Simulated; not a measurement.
Geometry optimisation of Si₂C₄⁺.

```yaml
crystal:
  periodic: [false, false, false]
  atoms:
    - {symbol: Si, position_ang: [0.449510, -0.604760, -3.631500]}
    - {symbol: Si, position_ang: [-0.477900, 0.574230, 3.632790]}
    - {symbol: C, position_ang: [0.238690, -0.299190, -1.864080]}
    - {symbol: C, position_ang: [-0.229040, 0.308420, 1.864000]}
    - {symbol: C, position_ang: [0.091720, -0.093760, -0.648760]}
    - {symbol: C, position_ang: [-0.072990, 0.115060, 0.647540]}
basis:
  gaussian: {orbitals: def2-SVP}
total_charge: 1
magnetization: {spin_polarized: true, initial_magnetization: 1}
hamiltonian: {xc: pbe, dispersion: d4}
scf: {lower_state_search: "off"}
output: {orbitals: {seedname: orbitals}}
relax: {f_tol: 0.02, max_steps: 100}
```

```sh
$ dft run in.yaml --threads 4 --pin off --events-out ev --progress --plain --max-ram 8704MiB
```

It prints (some lines left out):

```
Functional definition: PBE
mean field -19868.62966260 eV, -730.1586726598 hartree, gradient 4.7e-6 eV, S^2 0.757101; 0 other end points of the search recorded, 0 dependent functions left out
relax step   1: F+E_penalty+E_count = -19868.80780977 eV  Δ(F+E_penalty+E_count) = +0.000e0 eV  max|allowed force component| = 2.680e0 eV/Å  Δτ_max = 0.0000 Å  (94 SCF iters, accepted)
mean field -19868.70529247 eV, -730.1614520060 hartree, gradient 1.9e-6 eV, S^2 0.756680; 0 other end points of the search recorded, 0 dependent functions left out
relax step   2: F+E_penalty+E_count = -19868.88206407 eV  Δ(F+E_penalty+E_count) = -7.425e-2 eV  max|allowed force component| = 5.930e-1 eV/Å  Δτ_max = 0.0292 Å  (65 SCF iters, accepted)
mean field -19868.71009912 eV, -730.1616286472 hartree, gradient 2.3e-6 eV, S^2 0.756391; 0 other end points of the search recorded, 0 dependent functions left out
relax step   3: F+E_penalty+E_count = -19868.88699011 eV  Δ(F+E_penalty+E_count) = -4.926e-3 eV  max|allowed force component| = 8.625e-2 eV/Å  Δτ_max = 0.0059 Å  (82 SCF iters, accepted)
mean field -19868.71026562 eV, -730.1616347661 hartree, gradient 3.7e-6 eV, S^2 0.756335; 0 other end points of the search recorded, 0 dependent functions left out
relax step   4: F+E_penalty+E_count = -19868.88725422 eV  Δ(F+E_penalty+E_count) = -2.641e-4 eV  max|allowed force component| = 2.050e-3 eV/Å  Δτ_max = 0.0118 Å  (64 SCF iters, accepted)
Total energy: -19868.88729158 eV, -730.1681403500 hartree
Atom 0 at     0.460767    -0.594789    -3.645440 Å, force     0.000523     0.000542     0.001154 eV/Å
Atom 1 at    -0.466892     0.588501     3.645673 Å, force     0.000905     0.001126    -0.001200 eV/Å
Atom 2 at     0.242075    -0.307575    -1.896355 Å, force    -0.000349     0.000187    -0.000180 eV/Å
Atom 3 at    -0.239905     0.309828     1.896265 Å, force     0.000080    -0.000960     0.000270 eV/Å
Atom 4 at     0.084584    -0.103992    -0.650660 Å, force     0.000616     0.000152    -0.002050 eV/Å
Atom 5 at    -0.080639     0.108026     0.650507 Å, force    -0.001775    -0.001046     0.002006 eV/Å
Dipole moment:    -0.001371    -0.001480     0.000064 e Å
Checks for a lower state left out: stability, starts, cluster_reference, orbital_swaps, neighbouring_geometries, increment
```

It took 16 s on 4 threads of Arm Neoverse V2 on a shared host.

The structure comes from a short search, and lower isomers may exist.
